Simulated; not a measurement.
Reactions of BH5O4Si (`BO[Si](O)(O)O`).

Computed with an electronic-structure code on PBE0-D4/def2-TZVP structures; ΔE is electronic, products minus reactants. CCSD(T)/CBS is the MP2 limit (def2-TZVPP, def2-QZVPP) plus CCSD(T) − MP2 in def2-TZVPP, frozen cores. This one scheme is used for every species, atoms too. No spin–orbit coupling; open shells (•) take unrestricted orbitals. Spin–orbit coupling would lower the free atoms: a little for B, O, Si. Bonds to Ga are less sure, by a few kJ/mol each and by 10 to 20 or more in all where they break to atoms, as the def2 sets lack core-valence functions. Scalar relativity is left out up to krypton. Each species was taken in one conformer, which may not be the lowest. Close contacts that the SMILES don't draw, and that count in the energies: Ga···O 2.20 Å in `O[Si](O)(O)[O][GaH2]`.

Order these by ΔE at CCSD(T)/CBS, lowest first. (Best estimate.)
A. `BO[Si](O)(O)O` → `[BH2]`• + `[O][Si](O)(O)O`•
B. `BO[Si](O)(O)O` + `CB(N)N` → `BNB(C)N` + `O[Si](O)(O)O`
C. `BO[Si](O)(O)O` → `B[O]`• + `O[Si](O)O`•
D. `BO[Si](O)(O)O` + CH₄ → `BO[Si](C)(O)O` + H₂O
E. `BO[Si](O)(O)O` → B• + 5 H• + 4 O• + Si•
F. `BO[Si](O)(O)O` + H–F → `O[Si](O)(O)F` + `BO`
G. `BO[Si](O)(O)O` + `N[Si](O)(O)O` → `O[Si](O)(O)N[Si](O)(O)O` + `BO`
H. `BO[Si](O)(O)O` + `[OH][GaH2]` → `O[Si](O)(O)[O][GaH2]` + `BO`

F (-0.52 eV), H (-0.42 eV), B (-0.05 eV), G (+0.15 eV), D (+1.13 eV), C (+5.45 eV), A (+6.92 eV), E (+47.90 eV).

Largest T1 diagnostic: 0.040, for `B[O]`•, so its coupled-cluster energy is less sure.

Wall times of runs on species here (2 to 16 atoms): PBE0-D4/def2-TZVPP single point (18 runs), 0.15 to 14 s each on 2 to 4 threads, plus one NVIDIA H100 GPU for 3 of the runs; PBE0-D4/def2-TZVP vibrational analysis (17 runs), 0.8 s to 4.1 min each on 2 to 4 threads, plus one NVIDIA H100 GPU for 2 of the runs. They ran on various AMD EPYC, Arm Neoverse and Intel Xeon processors (where recorded). Some hosts and some GPUs were shared, and the program was a development build.
